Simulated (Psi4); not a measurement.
Here is a job for Psi4.
```
memory 2 GB

molecule {
0 1
  N     0.84063889   -1.21868002   -0.43521389
  C    -0.07340802   -0.30783895   -0.02671367
  N    -1.31379611   -0.76552040    0.26302879
  S     0.30715846    1.28807913    0.11177703
  H     0.67514581   -2.20504393   -0.31991705
  H     1.79486212   -0.90665769   -0.49376199
  H    -1.60346404   -1.68788922   -0.01790421
  H    -2.02853056   -0.07323863    0.40872847
}

set basis def2-sv(p)

energy('blyp')
print_variables()
```

Task: What does this run give for the total energy, number of basis functions, nuclear repulsion energy, dipole moment?

Result: 
- total energy = -547.9069 Eh
- number of basis functions = 68
- nuclear repulsion energy = 158.6415 Eh
- dipole moment = 4.94 D
